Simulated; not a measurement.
Values are calculated unless marked as measured or tabulated.
Task: These are the eigenvalues of the occupied orbitals of an atom or ion with whole-number occupations (eV). Code: a radial shooting solver on a logarithmic mesh with Libxc functionals. Model: non-relativistic Kohn-Sham, TPSS, spin-polarised, spherical densities, point nucleus; meta-GGA in the generalised Kohn-Sham scheme.

orbital  eigenvalue
1s up     -110143.8
1s down   -110134.1
2s up     -24854.01
2s down   -24848.02
2p up     -24370.59
2p down   -24360.76
3s up     -10465.24
3s down   -10428.29
3p up     -10280.27

Which element is it, and in what charge state? The configuration may be excited. Open shells, if any, are filled with parallel spins first.

Result: Z = 93, neptunium, charge +79: Np79+ in [Ne] 3s2 3p2. The list shows which subshells hold electrons but not how many an open one holds; the 1s level, -4047.7 hartree, gives Z - s = 90.0 by -(Z - s)^2/2, which with screening narrows Z to a few neighbours, and the depths of the outer levels then fix element, charge and occupations together.

Time and hardware: the run behind this needed 0.08 s on one thread (processor not recorded).
